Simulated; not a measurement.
A geometry optimisation was started from the structure below. W(O)2(OH), ligands placed rigidly round W1: trigonal planar.

```xyz
5

W      0.2878     0.4988     0.0047
O      1.9827     0.4988     0.0047
O     -0.5600     1.9671     0.0047
O     -0.6131    -1.0616     0.0047
H     -1.0974    -1.9032    -0.0188
```
Charge 0, spin multiplicity 2.

### Question
What does the optimisation end at, by PBE0/def2-TZVP with def2 ECPs, unrestricted as run?

### Answer
After 12 energy evaluations the energy has fallen by 4.97 kcal/mol and the intended bonds are there, in a shape that is pyramidal, angles summing to 348°. The end point (Cs): first-order saddle, 252i cm⁻¹. The lowest imaginary mode moves mainly H5.
Followed downhill from there, the structure relaxes by a further 0.65 kcal/mol and now the bonds are those of the previous point, in a shape that is pyramidal, angles summing to 350° (now against before: sorted bond angles differing by up to 14°; H–O–W–O torsions 2/140° against 69/70°). The end point (C1): minimum.

Final distances W1–O2 1.706 Å, W1–O3 1.705 Å, W1–O4 1.881 Å; angles at W1 112, 117, 121°.

At the end point <S²> = 0.76. Spin–orbit coupling is left out, which matters for heavy atoms. The multiplicity was held at 2; other spin states were not compared, and one may lie lower. Bonds are judged by distance (1.2 times the sum of covalent radii, 1.32 for bridging hydrogen, 1.5 where pieces are held stiffly; atoms across a flat four-ring of two O, N, S or halogen bridges, and doubly bridged s-block atoms, are not joined).
